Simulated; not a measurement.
Task: Excited configurations of neutral mendelevium: one electron is placed in a higher orbital outside [Rn] 5f13 7s1. The ground configuration is [Rn] 5f13 7s2. Calculated with a radial shooting solver on a logarithmic mesh with Libxc functionals: scalar-relativistic Kohn-Sham, LDA (Slater exchange, Perdew-Wang correlation), spin-polarised, spherical densities, finite nucleus; open shells are filled with parallel spins first (spin-orbit coupling, left out, can overturn this in heavy ions); Fermi nuclear charge, rms radius 5.89 fm (estimated from 0.836 A^(1/3) + 0.57 fm). Excitation = E - E(ground); binding = E(ion) - E, where the ion is the core of charge +1; n* = 1/sqrt(2 binding) in atomic units, and the quantum defect is n - n*.

| outer orbital | excitation (eV) | binding (eV) | n* | quantum defect | eigenvalue (eV) | <r> (bohr) |
|---|---|---|---|---|---|---|
| 6d | 3.245 | 3.611 | 1.941 | 4.059 | -0.995 | 4.065 |
| 6f | 5.908 | 0.948 | 3.788 | 2.212 | -0.459 | 16.60 |
| 7p | 3.153 | 3.704 | 1.917 | 5.083 | -1.943 | 5.562 |
| 7f | 6.200 | 0.656 | 4.554 | 2.446 | -0.383 | 28.24 |

Estimate the row for 7d.

Result: excitation (eV) 5.373; binding (eV) 1.483; n* 3.029; quantum defect 3.971; eigenvalue (eV) -0.768; <r> (bohr) 11.77. The Delta-SCF ionisation energy is 6.857 eV (NIST Atomic Spectra Database: 6.6 eV, semi-empirical). Self-interaction in the functional shifts the binding energies and quantum defects, so they are the method's values and not measured ones. Open shells are spherical and high-spin; term and fine-structure splittings are not resolved. Spin-orbit splitting is averaged out at the scalar-relativistic level.

Timing: 7 timed runs behind this took 0.34 to 0.39 s of wall time each (median 0.36 s), on one thread of Arm Neoverse V2. The hosts were shared with other jobs, which can slow a run.
